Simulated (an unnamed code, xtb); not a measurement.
## Group exchange: CH7NSi + CH6OSi → CH9NSi2 + CH4O

Species: CH7NSi `CN[SiH3]`, singlet; CH6OSi `CO[SiH3]`, singlet; CH9NSi2 `CN([SiH3])[SiH3]`, singlet; CH4O (methanol) `CO`, singlet. The partners trade H for SiH3: N–H and O–SiH3 bonds give way to N–SiH3 and O–H.

Shapes, held fixed at every level: PBE0-D4/def2-TZVP. Programs: unnamed code, xtb 6.7.1. The zero-point and thermal change to 298 K, harmonic and unscaled (PBE0-D4/def2-TZVP), is -0.1 kJ/mol.

(1) Estimate ΔH(298 K) of this reaction.

Results:

(1) The highest level, CCSD(T)/CBS estimate, gives ΔH(298 K) = +31.4 kJ/mol; the levels span -34.6 to +34.9. They disagree on the sign: 8 of 9 are positive. GFN0-xTB strays far from the other rows. The column of differences is taken from that level and isn't an error. No measured value is set beside it here. The CBS estimate extrapolates MP2 from def2-TZVPP and def2-QZVPP and adds CCSD(T) − MP2 in the triple-zeta set, cores frozen. Core time is wall time times threads, on shared x86 and Arm servers, and rough.

| level | kind | ΔH(298 K) (kJ/mol) | less CCSD(T)/CBS estimate | core time (sum over the molecules) |
| --- | --- | --- | --- | --- |
| GFN0-xTB | semi-empirical | -34.6 | -66.0 | – |
| r2SCAN-D4/def2-TZVPP | meta-GGA | +34.9 | +3.5 | 38 s |
| r2SCAN0-D4/def2-TZVPP | global hybrid | +34.3 | +2.9 | 33 s |
| wB97M-V/def2-TZVPP | range-separated hybrid | +33.6 | +2.2 | 88 s |
| wB97X-V/def2-TZVPP | range-separated hybrid | +34.8 | +3.4 | 62 s |
| MP2/def2-TZVPP | perturbation theory | +31.0 | -0.4 | – |
| CCSD/def2-SVP | coupled cluster or CI | +30.0 | -1.4 | – |
| CCSD(T)/def2-TZVPP | coupled cluster or CI | +31.6 | +0.2 | 6.8 min |
| CCSD(T)/CBS estimate | coupled cluster or CI | +31.4 | 0.0 | 12 min |

Run times: 50 of the runs behind this took 1 to 4 threads of various AMD EPYC and Intel Xeon processors (where recorded). Of these: PBE0-D4/def2-TZVP vibrational analysis in the unnamed code (4 runs, 6 to 13 atoms), 29 s to 2.8 min each on 2 to 4 threads. Each time covers all that its run computed. Some hosts were shared, so the times are rough. The unnamed code was a development build.
